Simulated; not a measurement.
The numbers below are computed, except where a source is named.
Species: neutral roentgenium. Configuration: [Rn] 5f14 6d10 7s1 (a chosen configuration; the ground configuration is not known). Level of theory: non-relativistic Kohn-Sham, LDA (Slater exchange, Perdew-Wang correlation), spin-polarised, spherical densities, point nucleus; open shells are filled with parallel spins first (spin-orbit coupling, left out, can overturn this in heavy ions); relativity is left out, which matters for an element this heavy (a radial shooting solver on a logarithmic mesh with Libxc functionals).

X-ray form factor f0, the Fourier transform of the density (f0(0) = 111):

sin(theta)/lambda (1/angstrom)  f0 (electrons)
0.05                                   109.506
0.1                                    105.631
0.15                                   100.493
0.2                                     94.922
0.25                                    89.394
0.3                                     84.159
0.4                                     74.937
0.5                                     67.314
0.6                                     60.909
0.8                                     50.545
1                                       42.703
1.25                                    35.786
1.5                                     30.857
2                                       23.062

Time and hardware: the calculation behind this took 0.55 s (wall time) on one thread (processor not recorded).
